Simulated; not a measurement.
The numbers below are computed, except where a source is named.
Isoelectronic series with 77 electrons, all held in the configuration [Xe] 4f14 5d7 6s2, which need not be the ground one along the series. Level of theory: scalar-relativistic Kohn-Sham, SCAN, spin-polarised, spherical densities, finite nucleus; open shells are filled with parallel spins first (spin-orbit coupling, left out, can overturn this in heavy ions); meta-GGA in the generalised Kohn-Sham scheme; Fermi nuclear charge, rms radius of each element as measured or else 0.836 A^(1/3) + 0.57 fm (a radial shooting solver on a logarithmic mesh with Libxc functionals). Total energies (hartree) and mean radii <r> (bohr):

| ion | E (hartree) | 5d down | 6s down | 6s up |
|---|---|---|---|---|
| Ir | -17826.8496 | 1.761 | 2.891 | 2.834 |
| Pb5+ | -20871.8336 | 1.202 | 1.869 | 1.878 |
| Fr10+ | -24222.6561 | 0.9697 | 1.470 | 1.476 |
| U15+ | -27896.3426 | 0.8255 | 1.228 | 1.233 |
| Bk20+ | -31915.7223 | 0.7232 | 1.058 | 1.062 |
| No25+ | -36306.4334 | 0.6454 | 0.9310 | 0.9338 |
| Bh30+ | -41103.3679 | 0.5837 | 0.8302 | 0.8317 |
| Cn35+ | -46349.2645 | 0.5332 | 0.7475 | 0.7478 |
| Ts40+ | -52101.8275 | 0.4909 | 0.6777 | 0.6767 |

5d down drops below 6s down between Ir and Pb5+.

Cost: 9 timed runs behind this needed 0.22 to 0.34 s of wall time each (median 0.25 s), on one thread (processor not recorded).
